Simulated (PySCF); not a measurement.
Hg(CN)2 at several levels of theory

Computed with PySCF 2.14.0 (density fitting, no spin-orbit coupling) at the geometry relaxed with B3LYP:

```xyz
5
Hg(CN)2 (singlet)
Hg    0.0000    0.0000    0.0000
C     0.0000    0.0000    2.0310
N     0.0000    0.0000    3.1925
C     0.0000    0.0000   -2.0310
N     0.0000    0.0000   -3.1925
```

| level | basis | state | HOMO (eV) | gap (eV) | charge on Hg1 (e) | dipole about the centre of mass (D) | largest force component (eV/Å) |
| --- | --- | --- | --- | --- | --- | --- | --- |
| B3LYP | Hg def2-SVP with ECP60, C def2-SVP, N def2-SVP | singlet | -9.68 | 7.40 | 0.65 | 0.00 | 0.00 |
| wB97X | the same | singlet | -12.46 | 12.30 | 0.75 | 0.00 | 0.51 |
| r2SCAN | the same | singlet | -8.94 | 6.37 | 0.70 | 0.00 | 0.72 |
| CAM-B3LYP | the same | singlet | -11.35 | 10.17 | 0.68 | 0.00 | 0.77 |
| B3LYP | Hg def2-TZVP with ECP60, C def2-TZVP, N def2-TZVP | singlet | -9.84 | 7.20 | 0.68 | 0.00 | 1.03 |
| B3LYP | Hg x2c-SVPall, C x2c-SVPall, N x2c-SVPall | singlet | -9.73 | 7.26 | 0.69 | 0.00 | 0.09 |

Charges are Mulliken's, which hang on the basis. The relaxation used the grid (50, 194), these runs (75, 302) or, all-electron (x2c bases, spin-free X2C Hamiltonian), (99, 590).

**Question.** What does revPBE with Hg def2-SVP with ECP60, C def2-SVP, N def2-SVP give here?

**Answer.** state singlet, HOMO (eV) -8.39, gap (eV) 5.72, charge on Hg1 (e) 0.60, dipole about the centre of mass (D) 0.00, largest force component (eV/Å) 1.78. Time: 2.6 s on 2 threads of Arm Neoverse V1 (shared host), from an already converged density.

In the first row's basis the gap widens with exact exchange: 5.7 to 6.4 eV for revPBE, r2SCAN (none); 7.4 eV for B3LYP (a fixed share); 10.2 to 12.3 eV for CAM-B3LYP, wB97X (rising or full at long range).
